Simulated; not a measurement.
A nudged elastic band was laid between two geometries of H5NSSi2 (9 atoms, charge 0, multiplicity 1).

Level of theory: RKS PBE-D4/def2-SVP.

```yaml
movable_images: 5
climbing_image: yes
spring: 5.0 eV/Å²
optimiser: quadratic models (default)
start_path: through a guess of the saddle point
force_threshold: 0.05 eV/Å
iteration_limit: 60
end_points: relaxed
```

First end point:

```xyz
9
Properties=species:S:1:pos:R:3
N -0.012 1.442 -0.530
Si -0.101 -0.149 0.118
Si 1.579 -1.684 0.094
S -1.752 -0.180 1.500
H 0.741 1.702 -1.173
H -0.745 2.152 -0.474
H 1.614 -1.664 -1.443
H 0.541 -2.796 0.294
H -1.864 1.176 1.613
```

Last end point:

```xyz
9
Properties=species:S:1:pos:R:3
N 0.337 2.019 -0.045
Si -0.229 0.524 0.236
Si 0.904 -1.274 -0.743
S -1.929 -0.202 1.360
H 0.196 -1.685 -2.005
H -0.123 2.855 0.338
H 2.307 -0.845 -1.053
H 0.905 -2.437 0.211
H -2.367 1.045 1.700
```

Problem. What changes between the two ends?

Solution. Bonds broken: N1–H5. Bonds formed: Si3–H5.

Problem. What energy profile does the band end with?

Solution. It converged. The highest image is number 3 of 0 to 6, 204.2 kJ/mol above the first end and 178.8 kJ/mol above the last; the last end lies 25.4 kJ/mol above the first. Neighbouring images differ by up to 1.6 eV, so the band resolves the path poorly. A vibrational analysis at the climbing image gives one clearly imaginary mode, 125i cm⁻¹: a first-order saddle point. The orbitals stay closed-shell, which can raise the energy where a bond breaks towards radicals; this wasn't checked here.

```tsv
image	path coordinate (Å)	energy (kJ/mol)	N1–H5 (Å)	Si3–H5 (Å)
0	0.00	0.0	1.02	3.71
1	1.22	3.2	1.02	3.61
2	2.45	50.2	1.06	2.85
3	3.67	204.2	2.19	1.88
4	5.16	77.3	2.60	1.48
5	6.65	25.6	3.83	1.50
6	8.14	25.4	4.19	1.50
```

Problem. What is the geometry of the highest image?

Solution. 
```xyz
9
Properties=species:S:1:pos:R:3
N 0.052 1.407 -0.598
Si -0.266 0.180 0.424
Si 1.160 -1.699 0.143
S -1.707 -0.001 2.031
H 1.254 -0.340 -1.151
H -0.400 2.331 -0.602
H 2.000 -0.781 -1.066
H 0.216 -2.285 -0.917
H -2.308 1.188 1.736
```

Run time: 6 min on 2 threads of Arm Neoverse N1, on a shared host, peak memory 0.14 GiB.
